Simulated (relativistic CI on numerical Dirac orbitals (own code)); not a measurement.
## Radial parameters of Bk LXII

Method of calculation: Dirac-Coulomb-Breit CI, separate exchange-only KLI orbitals for each configuration, a model potential for QED, unscaled Slater integrals (own radial code, finite nucleus).

Slater integrals F^k, G^k are unscaled and averaged over j, outside the closed core [Ar] 3d10; ζ comes from projecting the Hamiltonian with its Breit term on Σ l·s of the shell.

- 4s²4p⁵4d: ζ(4p) = 2.1762e+06, F^2(4p,4d) = 353030, G^1(4p,4d) = 431900, G^3(4p,4d) = 277620, ζ(4d) = 258980 cm⁻¹; <r>(4p) = 0.2806, <r^2>(4p) = 0.08961, <r>(4d) = 0.2797, <r^2>(4d) = 0.08964 (bohr units).
- 4s²4p⁵4f: ζ(4p) = 2.1718e+06, F^2(4p,4f) = 362170, G^2(4p,4f) = 268430, G^4(4p,4f) = 201700, ζ(4f) = 55725 cm⁻¹; <r>(4p) = 0.2808, <r^2>(4p) = 0.0897, <r>(4f) = 0.2548, <r^2>(4f) = 0.07301 (bohr units).
- 4s4p⁶4d: G^2(4s,4d) = 351330, ζ(4d) = 259880 cm⁻¹; <r>(4s) = 0.2683, <r^2>(4s) = 0.0813, <r>(4d) = 0.2797, <r^2>(4d) = 0.08965 (bohr units).

Averages of the first 10 configurations, taken without configuration mixing, which lowers the lowest level and can move excited configurations by several eV; other configurations of the list can lie among them:

| Configuration | Parity | States | Average energy above the lowest level (eV) |
| --- | --- | --- | --- |
| 4s²4p⁶ | even | 1 | 0.3 |
| 4s²4p⁵4d | odd | 60 | 429.4 |
| 4s²4p⁵4f | even | 84 | 761.9 |
| 4s4p⁶4d | even | 20 | 886.9 |
| 4s4p⁶4f | odd | 28 | 1219.6 |
| 4s²4p⁵5s | odd | 12 | 1543.7 |
| 4p⁶4d4f | odd | 140 | 2109.9 |
| 4p⁶4d² | even | 45 | 1780.3 |
| 4p⁵4d³ | odd | 720 | 2204.9 |
| 4p⁵4d²4f | even | 3780 | 2530.9 |

Run time: the run behind this took 1.5 s (wall time) on one thread of Arm Neoverse V1. The host was shared with other jobs, which can slow a run.
